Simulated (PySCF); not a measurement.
PySCF job for C3H8OSi2, SMILES C1=CC[Si@@H](O)[SiH2]1, CAM-B3LYP/def2-TZVP. Geometry optimised at B3LYP-D3(BJ)/def2-SVP. The structure was generated by enumeration; whether it is a known compound was not checked. Other conformers were not sampled.

```python
import numpy as np
from pyscf import gto, scf, dft, lo
from pyscf.data import radii
from pyscf.prop.polarizability import rks as pol

mol = gto.M(
    atom='''
    O    -2.29465825   -0.43288149    0.36944895
    Si   -0.92992026   -0.32227892   -0.60244686
    C     0.42429925   -1.58665614   -0.13050391
    C     1.55692815   -0.90930567    0.61165855
    C     1.72273726    0.42754716    0.69434368
    Si    0.44530378    1.52811444   -0.14628850
    H    -2.23451131   -0.03057888    1.24341445
    H    -1.41954518   -0.54351510   -1.98793921
    H    -0.00317009   -2.40942418    0.47065387
    H     0.81651747   -2.07058485   -1.04552486
    H     2.28878721   -1.57312251    1.09381377
    H     2.58993091    0.81346261    1.24247082
    H    -0.12079417    2.55221946    0.78622923
    H     1.00089366    2.25338604   -1.32940452
    ''',
    basis='def2-TZVP',
    charge=0,
    spin=0,
    max_memory=1600,
    verbose=4,
)
mf = dft.RKS(mol, xc='cam-b3lyp').density_fit(auxbasis='def2-universal-jkfit')
mf.grids.level = 3
mf.conv_tol = 1e-10
mf.max_cycle = 100
mf.kernel()
mf.analyze()

# [left out here: the lines that compute and print the populations, bond orders and multipoles]
```

Program output:

```
PySCF version 2.14.0

[INPUT] verbose = 4
[INPUT] num. atoms = 14
[INPUT] num. electrons = 62
[INPUT] charge = 0
[INPUT] spin (= nelec alpha-beta = 2S) = 0
[INPUT] symmetry False subgroup None
[INPUT] Mole.unit = angstrom
[INPUT] Symbol           X                Y                Z      unit          X                Y                Z       unit  Magmom
[INPUT]  1 O     -2.294658250000  -0.432881490000   0.369448950000 AA   -4.336275641974  -0.818027460494   0.698157332508 Bohr   0.0
[INPUT]  2 Si    -0.929920260000  -0.322278920000  -0.602446860000 AA   -1.757294609084  -0.609018894521  -1.138459570004 Bohr   0.0
[INPUT]  3 C      0.424299250000  -1.586656140000  -0.130503910000 AA    0.801809377358  -2.998345558460  -0.246616648085 Bohr   0.0
[INPUT]  4 C      1.556928150000  -0.909305670000   0.611658550000 AA    2.942167799126  -1.718338679814   1.155867141249 Bohr   0.0
[INPUT]  5 C      1.722737260000   0.427547160000   0.694343680000 AA    3.255501605984   0.807947037736   1.312119391523 Bohr   0.0
[INPUT]  6 Si     0.445303780000   1.528114440000  -0.146288500000 AA    0.841502186434   2.887717778593  -0.276445200173 Bohr   0.0
[INPUT]  7 H     -2.234511310000  -0.030578880000   1.243414450000 AA   -4.222614398143  -0.057785708396   2.349712769827 Bohr   0.0
[INPUT]  8 H     -1.419545180000  -0.543515100000  -1.987939210000 AA   -2.682551611646  -1.027094683566  -3.756660659184 Bohr   0.0
[INPUT]  9 H     -0.003170090000  -2.409424180000   0.470653870000 AA   -0.005990601890  -4.553151818105   0.889406913767 Bohr   0.0
[INPUT] 10 H      0.816517470000  -2.070584850000  -1.045524860000 AA    1.542994394223  -3.912838284174  -1.975755641824 Bohr   0.0
[INPUT] 11 H      2.288787210000  -1.573122510000   1.093813770000 AA    4.325180984307  -2.972770704288   2.067008456578 Bohr   0.0
[INPUT] 12 H      2.589930910000   0.813462610000   1.242470820000 AA    4.894260101446   1.537221545474   2.347929567564 Bohr   0.0
[...]
pop of  0 O 2pz           1.48484
pop of  0 O 3px           0.00527
pop of  0 O 3py           0.00718
pop of  0 O 3pz           0.00402
pop of  0 O 4px           0.00080
pop of  0 O 4py           0.00022
pop of  0 O 4pz           0.00041
pop of  0 O 3dxy          0.00233
pop of  0 O 3dyz          0.00188
pop of  0 O 3dz^2         0.00157
pop of  0 O 3dxz          0.00283
pop of  0 O 3dx2-y2       0.00306
pop of  0 O 4dxy          0.00028
pop of  0 O 4dyz          0.00012
pop of  0 O 4dz^2         0.00006
pop of  0 O 4dxz          0.00036
pop of  0 O 4dx2-y2       0.00037
pop of  0 O 4f-3          0.00003
pop of  0 O 4f-2          0.00007
pop of  0 O 4f-1          0.00038
pop of  0 O 4f+0          0.00025
pop of  0 O 4f+1          0.00010
pop of  0 O 4f+2          0.00022
pop of  0 O 4f+3          0.00005
pop of  1 Si 1s           1.99999
pop of  1 Si 2s           1.99964
pop of  1 Si 3s           1.01775
pop of  1 Si 4s           0.00330
pop of  1 Si 5s           0.00034
pop of  1 Si 2px          1.99984
pop of  1 Si 2py          1.99984
pop of  1 Si 2pz          1.99984
pop of  1 Si 3px          0.58997
pop of  1 Si 3py          0.80640
pop of  1 Si 3pz          0.69815
pop of  1 Si 4px          0.01140
pop of  1 Si 4py          0.00827
pop of  1 Si 4pz          0.00662
pop of  1 Si 5px          0.00160
pop of  1 Si 5py          0.00047
pop of  1 Si 5pz          0.00093
pop of  1 Si 6px          0.00015
pop of  1 Si 6py          0.00006
pop of  1 Si 6pz          0.00011
pop of  1 Si 3dxy         0.01550
pop of  1 Si 3dyz         0.00528
pop of  1 Si 3dz^2        0.01457
pop of  1 Si 3dxz         0.00720
pop of  1 Si 3dx2-y2      0.00460
pop of  1 Si 4dxy         0.00259
pop of  1 Si 4dyz         0.00069
pop of  1 Si 4dz^2        0.00244
pop of  1 Si 4dxz         0.00293
pop of  1 Si 4dx2-y2      0.00205
pop of  1 Si 4f-3         0.00058
pop of  1 Si 4f-2         0.00037
pop of  1 Si 4f-1         0.00021
pop of  1 Si 4f+0         0.00079
pop of  1 Si 4f+1         0.00107
pop of  1 Si 4f+2         0.00022
pop of  1 Si 4f+3         0.00076
pop of  2 C 1s            1.99989
pop of  2 C 2s            1.05691
pop of  2 C 3s            0.00168
pop of  2 C 4s            0.00240
pop of  2 C 5s            0.00025
pop of  2 C 2px           1.12710
pop of  2 C 2py           1.15674
pop of  2 C 2pz           1.10776
pop of  2 C 3px           0.00160
pop of  2 C 3py           0.00274
pop of  2 C 3pz           0.00216
pop of  2 C 4px           0.00098
pop of  2 C 4py           0.00054
pop of  2 C 4pz           0.00029
pop of  2 C 3dxy          0.00157
pop of  2 C 3dyz          0.00120
pop of  2 C 3dz^2         0.00087
pop of  2 C 3dxz          0.00107
pop of  2 C 3dx2-y2       0.00030
pop of  2 C 4dxy          0.00029
pop of  2 C 4dyz          0.00043
pop of  2 C 4dz^2         0.00012
pop of  2 C 4dxz          0.00041
pop of  2 C 4dx2-y2       0.00036
pop of  2 C 4f-3          0.00020
pop of  2 C 4f-2          0.00099
pop of  2 C 4f-1          0.00030
pop of  2 C 4f+0          0.00016
pop of  2 C 4f+1          0.00020
pop of  2 C 4f+2          0.00006
pop of  2 C 4f+3          0.00020
pop of  3 C 1s            1.99989
pop of  3 C 2s            0.99968
pop of  3 C 3s            0.00302
pop of  3 C 4s            0.00035
pop of  3 C 5s            0.00007
pop of  3 C 2px           1.00896
pop of  3 C 2py           1.06649
pop of  3 C 2pz           0.96564
pop of  3 C 3px           0.00333
pop of  3 C 3py           0.00393
pop of  3 C 3pz           0.00367
pop of  3 C 4px           0.00054
pop of  3 C 4py           0.00088
pop of  3 C 4pz           0.00063
pop of  3 C 3dxy          0.00098
pop of  3 C 3dyz          0.00124
pop of  3 C 3dz^2         0.00084
pop of  3 C 3dxz          0.00132
pop of  3 C 3dx2-y2       0.00155
pop of  3 C 4dxy          0.00046
pop of  3 C 4dyz          0.00021
pop of  3 C 4dz^2         0.00007
pop of  3 C 4dxz          0.00012
pop of  3 C 4dx2-y2       0.00016
pop of  3 C 4f-3          0.00053
pop of  3 C 4f-2          0.00047
pop of  3 C 4f-1          0.00027
pop of  3 C 4f+0          0.00030
pop of  3 C 4f+1          0.00016
pop of  3 C 4f+2          0.00011
pop of  3 C 4f+3          0.00023
pop of  4 C 1s            1.99989
pop of  4 C 2s            1.06031
pop of  4 C 3s            0.00251
pop of  4 C 4s            0.00127
pop of  4 C 5s            0.00016
pop of  4 C 2px           1.11598
pop of  4 C 2py           1.10420
pop of  4 C 2pz           1.06711
pop of  4 C 3px           0.00335
pop of  4 C 3py           0.00331
pop of  4 C 3pz           0.00463
pop of  4 C 4px           0.00049
pop of  4 C 4py           0.00127
pop of  4 C 4pz           0.00050
pop of  4 C 3dxy          0.00111
pop of  4 C 3dyz          0.00092
pop of  4 C 3dz^2         0.00098
pop of  4 C 3dxz          0.00178
pop of  4 C 3dx2-y2       0.00112
pop of  4 C 4dxy          0.00033
pop of  4 C 4dyz          0.00019
pop of  4 C 4dz^2         0.00016
pop of  4 C 4dxz          0.00026
pop of  4 C 4dx2-y2       0.00038
pop of  4 C 4f-3          0.00058
pop of  4 C 4f-2          0.00050
pop of  4 C 4f-1          0.00027
pop of  4 C 4f+0          0.00039
pop of  4 C 4f+1          0.00024
pop of  4 C 4f+2          0.00020
pop of  4 C 4f+3          0.00020
pop of  5 Si 1s           1.99999
pop of  5 Si 2s           1.99963
pop of  5 Si 3s           1.08895
pop of  5 Si 4s           0.00255
pop of  5 Si 5s           0.00027
pop of  5 Si 2px          1.99983
pop of  5 Si 2py          1.99983
pop of  5 Si 2pz          1.99983
pop of  5 Si 3px          0.82048
pop of  5 Si 3py          0.85521
pop of  5 Si 3pz          0.83550
pop of  5 Si 4px          0.00623
pop of  5 Si 4py          0.00741
pop of  5 Si 4pz          0.00634
pop of  5 Si 5px          0.00071
pop of  5 Si 5py          0.00058
pop of  5 Si 5pz          0.00062
pop of  5 Si 6px          0.00007
pop of  5 Si 6py          0.00007
pop of  5 Si 6pz          0.00007
pop of  5 Si 3dxy         0.01111
pop of  5 Si 3dyz         0.00899
pop of  5 Si 3dz^2        0.00571
pop of  5 Si 3dxz         0.00601
pop of  5 Si 3dx2-y2      0.00111
pop of  5 Si 4dxy         0.00171
pop of  5 Si 4dyz         0.00271
pop of  5 Si 4dz^2        0.00042
pop of  5 Si 4dxz         0.00130
pop of  5 Si 4dx2-y2      0.00087
pop of  5 Si 4f-3         0.00035
pop of  5 Si 4f-2         0.00134
pop of  5 Si 4f-1         0.00059
pop of  5 Si 4f+0         0.00020
pop of  5 Si 4f+1         0.00026
pop of  5 Si 4f+2         0.00023
pop of  5 Si 4f+3         0.00040
pop of  6 H 1s            0.63642
pop of  6 H 2s            0.00645
pop of  6 H 3s            0.00567
pop of  6 H 2px           0.00147
pop of  6 H 2py           0.00151
pop of  6 H 2pz           0.00081
pop of  7 H 1s            1.09985
pop of  7 H 2s            0.00289
pop of  7 H 3s            0.00062
pop of  7 H 2px           0.00071
pop of  7 H 2py           0.00017
pop of  7 H 2pz           0.00346
pop of  8 H 1s            0.86954
pop of  8 H 2s            0.00365
pop of  8 H 3s            0.00225
pop of  8 H 2px           0.00019
pop of  8 H 2py           0.00042
pop of  8 H 2pz           0.00019
pop of  9 H 1s            0.86496
pop of  9 H 2s            0.00329
pop of  9 H 3s            0.00223
pop of  9 H 2px           0.00018
pop of  9 H 2py           0.00023
pop of  9 H 2pz           0.00049
pop of  10 H 1s           0.88131
pop of  10 H 2s           0.00451
pop of  10 H 3s           0.00256
pop of  10 H 2px          0.00045
pop of  10 H 2py          0.00036
pop of  10 H 2pz          0.00027
pop of  11 H 1s           0.87355
pop of  11 H 2s           0.00412
pop of  11 H 3s           0.00239
pop of  11 H 2px          0.00051
pop of  11 H 2py          0.00014
pop of  11 H 2pz          0.00029
pop of  12 H 1s           1.09009
pop of  12 H 2s           0.00225
pop of  12 H 3s           0.00064
pop of  12 H 2px          0.00048
pop of  12 H 2py          0.00174
pop of  12 H 2pz          0.00147
pop of  13 H 1s           1.08278
pop of  13 H 2s           0.00252
pop of  13 H 3s           0.00067
pop of  13 H 2px          0.00065
pop of  13 H 2py          0.00087
pop of  13 H 2pz          0.00223
 [note: PySCF takes these on meta-Lowdin orbitals]
 ** Mulliken atomic charges  **
charge of    0O =     -0.75115
charge of    1Si =      0.79349
charge of    2C =     -0.46976
charge of    3C =     -0.06606
charge of    4C =     -0.37457
charge of    5Si =      0.33251
charge of    6H =      0.34768
charge of    7H =     -0.10768
charge of    8H =      0.12376
charge of    9H =      0.12863
charge of   10H =      0.11055
charge of   11H =      0.11900
charge of   12H =     -0.09667
charge of   13H =     -0.08973
Dipole moment(X, Y, Z, Debye):  1.06024, -0.32658,  0.93529
Mulliken charges [-0.5322  0.4175 -0.3303 -0.1286 -0.2558  0.1356  0.3191 -0.0463  0.1294
  0.1302  0.1213  0.1235 -0.0442 -0.0391] spin [0. 0. 0. 0. 0. 0. 0. 0. 0. 0. 0. 0. 0. 0.]
lowdin charges [-0.1447  0.1477 -0.3678 -0.1884 -0.3     0.2082  0.177  -0.0336  0.1454
  0.1506  0.1382  0.1342 -0.035  -0.032 ] spin [0. 0. 0. 0. 0. 0. 0. 0. 0. 0. 0. 0. 0. 0.]
meta_lowdin charges [-0.7512  0.7935 -0.4698 -0.0661 -0.3746  0.3325  0.3477 -0.1077  0.1238
  0.1286  0.1106  0.119  -0.0967 -0.0897] spin [0. 0. 0. 0. 0. 0. 0. 0. 0. 0. 0. 0. 0. 0.]
IAO charges [-0.7977  0.9105 -0.5784 -0.0956 -0.4514  0.4364  0.3645 -0.1389  0.1521
  0.1565  0.139   0.1477 -0.1257 -0.1189] spin [0. 0. 0. 0. 0. 0. 0. 0. 0. 0. 0. 0. 0. 0.]
bond order O1-Si2: Mayer 1.152, Wiberg (Lowdin) 1.633
bond order Si2-C3: Mayer 0.912, Wiberg (Lowdin) 1.063
bond order Si2-C4: Mayer 0.012, Wiberg (Lowdin) 0.164
bond order C3-C4: Mayer 0.951, Wiberg (Lowdin) 1.251
bond order Si2-C5: Mayer 0.015, Wiberg (Lowdin) 0.129
bond order C3-C5: Mayer -0.003, Wiberg (Lowdin) 0.208
bond order C4-C5: Mayer 1.869, Wiberg (Lowdin) 2.053
bond order Si2-Si6: Mayer 0.955, Wiberg (Lowdin) 1.001
bond order C3-Si6: Mayer -0.006, Wiberg (Lowdin) 0.121
bond order C4-Si6: Mayer 0.067, Wiberg (Lowdin) 0.266
bond order C5-Si6: Mayer 0.959, Wiberg (Lowdin) 1.128
bond order O1-H7: Mayer 0.885, Wiberg (Lowdin) 1.026
bond order Si2-H7: Mayer 0.026, Wiberg (Lowdin) 0.105
bond order Si2-H8: Mayer 0.953, Wiberg (Lowdin) 0.913
bond order C3-H9: Mayer 0.950, Wiberg (Lowdin) 0.845
bond order C3-H10: Mayer 0.934, Wiberg (Lowdin) 0.836
bond order C4-H11: Mayer 0.952, Wiberg (Lowdin) 0.835
bond order C5-H11: Mayer 0.004, Wiberg (Lowdin) 0.108
bond order C4-H12: Mayer -0.000, Wiberg (Lowdin) 0.117
bond order C5-H12: Mayer 0.945, Wiberg (Lowdin) 0.850
bond order Si6-H13: Mayer 0.950, Wiberg (Lowdin) 0.931
bond order Si6-H14: Mayer 0.945, Wiberg (Lowdin) 0.930
dipole / D [ 1.0602 -0.3266  0.9353] traceless quadrupole (Buckingham) / D A [[-4.6509 -4.0218 -1.9323]
 [-4.0218  1.2339  0.8353]
 [-1.9323  0.8353  3.417 ]]
ESP charges [-0.6608  0.4347 -0.0371 -0.191  -0.2595  0.134   0.4232 -0.085   0.0531
  0.0435  0.1198  0.1463 -0.0649 -0.0564]
Isotropic polarizability 88.2286776728
Polarizability anisotropy 24.5182323906
 [note: PySCF takes this from the diagonal elements only, so it depends on the axes; the rotation-invariant anisotropy is larger, as it also includes the off-diagonal elements (xy 2.69, xz 7.48, yz 0.46 bohr^3)]
```

The calculation finished and met its thresholds.
